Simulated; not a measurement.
The numbers below are computed, except where a source is named.
All-electron atom: Am+ in [Hg] 5f7 6p5 7s1 7p1 (not the ground configuration). Code: a radial shooting solver on a logarithmic mesh with Libxc functionals. Model: Dirac Kohn-Sham, PBEsol, spin-unpolarised, spherical densities, finite nucleus; open shells fill j = l - 1/2 first; Fermi nuclear charge, rms radius 5.9048 fm.

Normalised radial functions P(r) = r R(r) (large component), r in bohr:

r           6d5/2    7p1/2
0.001918   0.0000   0.0077
0.002642   0.0001   0.0105
0.003667   0.0002   0.0145
0.00505    0.0005   0.0201
0.006955   0.0011   0.0275
0.009578   0.0025   0.0370
0.0133     0.0059   0.0480
0.01831    0.0129   0.0571
0.02522    0.0265   0.0585
0.03473    0.0502   0.0435
0.04821    0.0859   0.0042
0.06639    0.1218  -0.0493
0.09142    0.1297  -0.0817
0.1259     0.0694  -0.0448
0.1748    -0.0673   0.0593
0.2407    -0.1792   0.1130
0.3315    -0.1230   0.0117
0.4565     0.1083  -0.1450
0.6336     0.2864  -0.1123
0.8726     0.1620   0.1237
1.202     -0.1998   0.2695
1.655     -0.5350   0.1148
2.297     -0.6510  -0.2464
3.164     -0.5423  -0.5220
4.357     -0.3289  -0.5368
6         -0.1308  -0.3214
8.329     -0.0290  -0.1058
11.47     -0.0032  -0.0175

6d5/2 (empty): eigenvalue -9.050 eV, 3 radial nodes at r = 0.151, 0.399, 1.02 bohr, <r> = 2.83 bohr, 90 % of the charge inside 4.33 bohr. 7p1/2: eigenvalue -7.236 eV, 5 radial nodes at r = 0.0495, 0.147, 0.339, 0.748, 1.85 bohr, <r> = 4.24 bohr, 90 % of the charge inside 6.11 bohr.

Time and hardware: the calculation behind this took 0.32 s (wall time) on one thread (processor not recorded).
